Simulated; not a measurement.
Relaxation of C4H6Si (drawn as C=C1CC1=[SiH2]). Method: B3LYP (VWN5)-D3(BJ)/def2-TZVP, restricted as run.

Input:
```yaml
crystal:
  periodic: [false, false, false]
  atoms:
    - { symbol: C, position_ang: [-0.8973, 0.0594, -0.0043] }
    - { symbol: C, position_ang: [-0.3036, -1.2346, -0.0269] }
    - { symbol: C, position_ang: [0.6491, -0.1767, 0.0004] }
    - { symbol: Si, position_ang: [2.219, 0.3865, 0.0215] }
    - { symbol: C, position_ang: [-1.9524, 0.8582, 0.0053] }
    - { symbol: H, position_ang: [-0.3779, -1.7459, -1.0087] }
    - { symbol: H, position_ang: [-0.3899, -1.7852, 0.9324] }
    - { symbol: H, position_ang: [3.3402, -0.5645, 0.0092] }
    - { symbol: H, position_ang: [2.4791, 1.8333, 0.0525] }
    - { symbol: H, position_ang: [-2.949, 0.4386, -0.0093] }
    - { symbol: H, position_ang: [-1.8175, 1.9309, 0.0279] }
basis:
  gaussian: { orbitals: def2-TZVP }
hamiltonian:
  xc: b3lyp5
  dispersion: d3bj
magnetization:
  spin_polarized: false
relax:
  f_tol: 0.004
  max_steps: 150
  escape_saddle: false
```

Output:

```
[...]
mean field: 1.02 GiB planned
mean field evaluation 32: about -12117.8001 eV, gradient 2.7e-4 eV
mean field -12117.80008775 eV, -445.3209394849 hartree, gradient 8.4e-6 eV, S^2 0.000000; 0 other end points of the search recorded, 0 dependent functions left out
the calculation of the forces begins
reference -12117.80038283 eV, -445.3209503291 hartree; 22, 22 occupied and 175, 175 virtual orbitals, 1245 factors
relax step   3: F+E_penalty+E_count = -12118.23337183 eV  Δ(F+E_penalty+E_count) = -1.125e-1 eV  max|allowed force component| = 5.854e-1 eV/Å  Δτ_max = 0.1367 Å  (40 SCF iters, accepted)
these checks for a lower state are left out or cut short: starts, cluster_reference, orbital_swaps, neighbouring_geometries, increment
integrals: 0.11 GiB planned
1245 factors; their error is unknown
mean field: 1.01 GiB planned
mean field -12117.85884967 eV, -445.3230989456 hartree, gradient 2.4e-5 eV, S^2 0.000000; 0 other end points of the search recorded, 0 dependent functions left out
the calculation of the forces begins
reference -12117.85914436 eV, -445.3231097753 hartree; 22, 22 occupied and 175, 175 virtual orbitals, 1245 factors
relax step   4: F+E_penalty+E_count = -12118.29240957 eV  Δ(F+E_penalty+E_count) = -5.904e-2 eV  max|allowed force component| = 3.543e-1 eV/Å  Δτ_max = 0.1286 Å  (31 SCF iters, accepted)
these checks for a lower state are left out or cut short: starts, cluster_reference, orbital_swaps, neighbouring_geometries, increment
integrals: 0.11 GiB planned
1245 factors; their error is unknown
mean field: 1.02 GiB planned
mean field -12117.85930633 eV, -445.3231157276 hartree, gradient 2.7e-5 eV, S^2 0.000000; 0 other end points of the search recorded, 0 dependent functions left out
the calculation of the forces begins
reference -12117.85960079 eV, -445.3231265486 hartree; 22, 22 occupied and 175, 175 virtual orbitals, 1245 factors
relax step   5: F+E_penalty+E_count = -12118.29413305 eV  Δ(F+E_penalty+E_count) = -1.723e-3 eV  max|allowed force component| = 2.627e-1 eV/Å  Δτ_max = 0.0260 Å  (34 SCF iters, accepted)
these checks for a lower state are left out or cut short: starts, cluster_reference, orbital_swaps, neighbouring_geometries, increment
integrals: 0.11 GiB planned
1245 factors; their error is unknown
mean field: 1.01 GiB planned
mean field -12117.86117371 eV, -445.3231843524 hartree, gradient 2.7e-5 eV, S^2 0.000000; 0 other end points of the search recorded, 0 dependent functions left out
the calculation of the forces begins
reference -12117.86146826 eV, -445.3231951770 hartree; 22, 22 occupied and 175, 175 virtual orbitals, 1245 factors
relax step   6: F+E_penalty+E_count = -12118.29537858 eV  Δ(F+E_penalty+E_count) = -1.246e-3 eV  max|allowed force component| = 2.972e-2 eV/Å  Δτ_max = 0.0127 Å  (35 SCF iters, accepted)
these checks for a lower state are left out or cut short: starts, cluster_reference, orbital_swaps, neighbouring_geometries, increment
integrals: 0.11 GiB planned
1245 factors; their error is unknown
mean field: 1.02 GiB planned
mean field -12117.86121795 eV, -445.3231859782 hartree, gradient 2.7e-5 eV, S^2 0.000000; 0 other end points of the search recorded, 0 dependent functions left out
the calculation of the forces begins
reference -12117.86151253 eV, -445.3231968038 hartree; 22, 22 occupied and 175, 175 virtual orbitals, 1245 factors
relax step   7: F+E_penalty+E_count = -12118.29548061 eV  Δ(F+E_penalty+E_count) = -1.020e-4 eV  max|allowed force component| = 9.946e-3 eV/Å  Δτ_max = 0.0066 Å  (35 SCF iters, accepted)
these checks for a lower state are left out or cut short: starts, cluster_reference, orbital_swaps, neighbouring_geometries, increment
integrals: 0.11 GiB planned
1245 factors; their error is unknown
mean field: 1.02 GiB planned
mean field evaluation 64: about -12117.8447 eV, gradient 4.8e-1 eV
mean field -12117.86122298 eV, -445.3231861631 hartree, gradient 2.7e-5 eV, S^2 0.000000; 0 other end points of the search recorded, 0 dependent functions left out
the calculation of the forces begins
reference -12117.86151756 eV, -445.3231969887 hartree; 22, 22 occupied and 175, 175 virtual orbitals, 1245 factors
relax step   8: F+E_penalty+E_count = -12118.29550323 eV  Δ(F+E_penalty+E_count) = -2.262e-5 eV  max|allowed force component| = 7.654e-3 eV/Å  Δτ_max = 0.0024 Å  (35 SCF iters, accepted)
these checks for a lower state are left out or cut short: starts, cluster_reference, orbital_swaps, neighbouring_geometries, increment
integrals: 0.11 GiB planned
1245 factors; their error is unknown
mean field: 1.01 GiB planned
mean field -12117.86125279 eV, -445.3231872586 hartree, gradient 2.7e-5 eV, S^2 0.000000; 0 other end points of the search recorded, 0 dependent functions left out
the calculation of the forces begins
reference -12117.86154739 eV, -445.3231980850 hartree; 22, 22 occupied and 175, 175 virtual orbitals, 1245 factors
relax step   9: F+E_penalty+E_count = -12118.29551411 eV  Δ(F+E_penalty+E_count) = -1.088e-5 eV  max|allowed force component| = 5.160e-3 eV/Å  Δτ_max = 0.0021 Å  (35 SCF iters, accepted)
these checks for a lower state are left out or cut short: starts, cluster_reference, orbital_swaps, neighbouring_geometries, increment
integrals: 0.11 GiB planned
1245 factors; their error is unknown
mean field: 1.02 GiB planned
mean field -12117.86128806 eV, -445.3231885549 hartree, gradient 2.7e-5 eV, S^2 0.000000; 0 other end points of the search recorded, 0 dependent functions left out
the calculation of the forces begins
reference -12117.86158270 eV, -445.3231993825 hartree; 22, 22 occupied and 175, 175 virtual orbitals, 1245 factors
relax step  10: F+E_penalty+E_count = -12118.29552182 eV  Δ(F+E_penalty+E_count) = -7.708e-6 eV  max|allowed force component| = 6.444e-3 eV/Å  Δτ_max = 0.0038 Å  (35 SCF iters, accepted)
these checks for a lower state are left out or cut short: starts, cluster_reference, orbital_swaps, neighbouring_geometries, increment
integrals: 0.11 GiB planned
1245 factors; their error is unknown
mean field: 1.01 GiB planned
mean field -12117.86128006 eV, -445.3231882608 hartree, gradient 2.7e-5 eV, S^2 0.000000; 0 other end points of the search recorded, 0 dependent functions left out
the calculation of the forces begins
reference -12117.86157470 eV, -445.3231990888 hartree; 22, 22 occupied and 175, 175 virtual orbitals, 1245 factors
relax step  11: F+E_penalty+E_count = -12118.29552306 eV  Δ(F+E_penalty+E_count) = -1.238e-6 eV  max|allowed force component| = 4.303e-3 eV/Å  Δτ_max = 0.0008 Å  (35 SCF iters, accepted)
these checks for a lower state are left out or cut short: starts, cluster_reference, orbital_swaps, neighbouring_geometries, increment
integrals: 0.11 GiB planned
1245 factors; their error is unknown
mean field: 1.02 GiB planned
mean field evaluation 96: about -12117.8613 eV, gradient 7.3e-3 eV
mean field -12117.86128630 eV, -445.3231884900 hartree, gradient 2.7e-5 eV, S^2 0.000000; 0 other end points of the search recorded, 0 dependent functions left out
the calculation of the forces begins
reference -12117.86158094 eV, -445.3231993179 hartree; 22, 22 occupied and 175, 175 virtual orbitals, 1245 factors
relax step  12: F+E_penalty+E_count = -12118.29552424 eV  Δ(F+E_penalty+E_count) = -1.180e-6 eV  max|allowed force component| = 1.058e-3 eV/Å  Δτ_max = 0.0002 Å  (35 SCF iters, accepted)
integrals: 0.11 GiB planned
1245 factors; their error is unknown
mean field: 1.02 GiB planned
mean field -12117.86128630 eV, -445.3231884900 hartree, gradient 2.7e-5 eV, S^2 0.000000; 1 other end points of the search recorded, 0 dependent functions left out
the calculation of the forces begins
reference -12117.86158094 eV, -445.3231993179 hartree; 22, 22 occupied and 175, 175 virtual orbitals, 1245 factors
Total energy: -12118.29581888 eV, -445.3391572680 hartree
Atom 0 at    -0.828803     0.063449    -0.003825 Å, force     0.000612    -0.000060     0.000188 eV/Å
Atom 1 at    -0.349199    -1.329907    -0.029056 Å, force     0.000112    -0.000231    -0.000006 eV/Å
Atom 2 at     0.565451    -0.122962     0.001044 Å, force     0.000611    -0.000141    -0.000127 eV/Å
Atom 3 at     2.162242     0.450984     0.022500 Å, force    -0.000109    -0.000035    -0.000063 eV/Å
Atom 4 at    -1.869832     0.885380     0.006374 Å, force    -0.001058     0.000259    -0.000114 eV/Å
Atom 5 at    -0.419812    -1.896720    -0.954067 Å, force     0.000028    -0.000036    -0.000050 eV/Å
Atom 6 at    -0.431107    -1.933669     0.871316 Å, force    -0.000051     0.000005     0.000024 eV/Å
Atom 7 at     3.310387    -0.468589     0.010898 Å, force    -0.000246     0.000162     0.000055 eV/Å
Atom 8 at     2.479300     1.887599     0.053502 Å, force    -0.000001    -0.000193     0.000019 eV/Å
Atom 9 at    -2.882933     0.504575    -0.007640 Å, force     0.000001    -0.000082     0.000042 eV/Å
Atom 10 at    -1.735895     1.959862     0.028955 Å, force     0.000103     0.000351     0.000032 eV/Å
Dipole moment:     0.189568    -0.015088     0.000856 e Å
```

Vibrations at the relaxed geometry, end of the output:

```
Atom 3 at     2.162243     0.450984     0.022500 Å, force    -0.000090    -0.000007    -0.000062 eV/Å
Atom 4 at    -1.869832     0.885380     0.006373 Å, force    -0.001056     0.000264    -0.000114 eV/Å
Atom 5 at    -0.419812    -1.896720    -0.954067 Å, force    -0.000014    -0.000020    -0.000051 eV/Å
Atom 6 at    -0.431107    -1.933669     0.871316 Å, force    -0.000092     0.000020     0.000026 eV/Å
Atom 7 at     3.310387    -0.468589     0.010898 Å, force    -0.000216     0.000167     0.000056 eV/Å
Atom 8 at     2.479300     1.887599     0.053502 Å, force    -0.000044    -0.000191     0.000019 eV/Å
Atom 9 at    -2.882933     0.504575    -0.007640 Å, force    -0.000005    -0.000062     0.000043 eV/Å
Atom 10 at    -1.735895     1.959862     0.028955 Å, force     0.000061     0.000354     0.000032 eV/Å
Dipole moment:     0.189567    -0.015087     0.000856 e Å
Vibrations: 142.99 196.98 303.62 366.33 398.56 467.45 596.15 637.87 691.75 801.66 884.89 948.32 957.95 997.90 1020.65 1056.24 1137.67 1330.67 1453.40 1485.86 1790.23 2273.32 2298.30 3071.74 3137.35 3139.76 3220.47 cm⁻¹, zero-point energy 2.157824 eV
```

Outcome: the intended bonds are there; minimum. Another start of this set ends 38.8 kcal/mol lower at this level (bonds 3 C–C, 6 C–H, 2 C–Si; C2v). Bonds are judged by distance (1.2 times the sum of covalent radii, 1.32 for bridging hydrogen, 1.5 where pieces are held stiffly; atoms across a flat four-ring of two O, N, S or halogen bridges, and doubly bridged s-block atoms, are not joined).
